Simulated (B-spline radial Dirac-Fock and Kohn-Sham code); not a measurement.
# Levels of muonic ²⁸²Ds

Nucleus: ²⁸²Ds, uniformly charged sphere, rms radius 6.0522 fm (empirical formula).

Input file task.json (cfg lists n, l and occupation; rrms is the nuclear radius in fm):

```json
{"items": [{
  "Z": 110,
  "q": 0,
  "cfg": [[1, 0, 2], [2, 0, 2], [2, 1, 6], [3, 0, 2], [3, 1, 6], [3, 2, 10], [4, 0, 2], [4, 1, 6], [4, 2, 10], [4, 3, 14], [5, 0, 2], [5, 1, 6], [5, 2, 10], [5, 3, 14], [6, 0, 2], [6, 1, 6], [6, 2, 9], [7, 0, 1]],
  "A": 282,
  "rrms": 6.0522,
  "do": "muonic",
  "nuclei": [[282, 282.166174, 6.0522, "empirical formula", "sphere"]]
}]}
```

Launch: `python xray2_run.py task.json out`

Model: the Dirac equation of a negative muon with reduced mass in the field of a spherical finite nucleus, with the Uehling potential to all orders; nuclear polarisation, deformation, hyperfine structure, self-energy, higher-order vacuum polarisation, relativistic recoil and electron screening are left out. Program: an atomic code on a B-spline grid. For strongly deformed nuclei the low levels mix with nuclear rotations, which this model lacks.

```csv
level,binding (keV),"point nucleus, no QED (keV)",vacuum polarisation (keV),⟨r⟩ (fm)
1s1/2,15290,42630,90.809,7.5
2s1/2,5794,11260,31.792,20.0
2p1/2,8212,11260,55.509,12.3
2p3/2,7891,8880,51.877,12.9
3s1/2,2957,4712,13.512,39.7
3p1/2,3722,4712,19.780,29.6
3p3/2,3643,4003,19.057,30.2
3d3/2,3982,4003,23.131,22.7
3d5/2,3855,3851,21.104,23.8
4d3/2,2228,2244,10.202,46.1
4d5/2,2178,2179,9.501,47.4
4f5/2,2187,2179,8.707,40.1
4f7/2,2157,2148,8.288,41.0
5f5/2,1399,1395,4.495,70.6
5f7/2,1383,1379,4.293,71.7
5g7/2,1383,1379,3.807,62.4
5g9/2,1374,1370,3.711,63.1
6g7/2,960.3,958.1,2.151,100.1
6g9/2,955.0,952.9,2.098,100.9
6h9/2,954.7,952.9,1.840,89.3
6h11/2,951.3,949.4,1.812,89.9
```

Question: By how much does the finite nuclear size lower the 1s binding energy?

Answer: By 27430 keV, 64.34 % of the point-nucleus value (point value plus vacuum polarisation less the binding energy). The 1s orbit has ⟨r⟩ = 7.5 fm.

Values without a named source are computed, but for edge energies of neutral atoms, which are taken from tables.
